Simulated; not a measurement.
Two isomers of CH3FGeOS: A = `[F][Ge]1([SH])[CH2][O]1`, B = `[OH][Ge]1([F])[CH2][S]1`.

Program: an electronic-structure code. Geometries: PBE0-D4/def2-TZVP. ΔE: electronic, gas phase. CBS: MP2 limit from def2 TZ/QZ plus the TZ coupled-cluster correction, frozen cores. Functionals use def2-TZVPP. B3LYP here is the variant with VWN-RPA as its local correlation; programs differ in this. For Ge outer-core shells are correlated without core-valence functions, which leaves a few kJ/mol of doubt a bond. Scalar relativity is left out up to krypton. One conformer a species, not always the lowest.

Task: Which is lower in electronic energy at CCSD(T)/CBS, and by how much? (Best estimate.)

Result: the program gave: B, by 93.4 kJ/mol.

Task: Give E(B) − E(A) in kJ/mol with B3LYP-D4, CCSD/def2-TZVPP, HF/def2-TZVPP, r2SCAN-D4, B3LYP, MP2/def2-TZVPP, PBE0-D4. (Estimate.)

Result: The calculation gave: B3LYP-D4 -82.5, CCSD/def2-TZVPP -92.7, HF/def2-TZVPP -99.2, r2SCAN-D4 -85.3, B3LYP -81.2, MP2/def2-TZVPP -98.6, PBE0-D4 -89.6. None reverses the order clearly.

Largest T1 diagnostic: 0.014.

From PBE to PBE0 (25 % exact exchange), in def2-TZVPP and without D4, E(B) − E(A) moves by −10.1 kJ/mol.

Wall-clock times of runs on species here (8 atoms): PBE0-D4/def2-TZVPP single point (2 runs), 3 s each; CCSD(T)/def2-TZVPP single point (2 runs), 2.4 to 2.6 min each. They ran on 4 threads of Arm Neoverse V1. The hosts were shared with other jobs. The program was a development build.
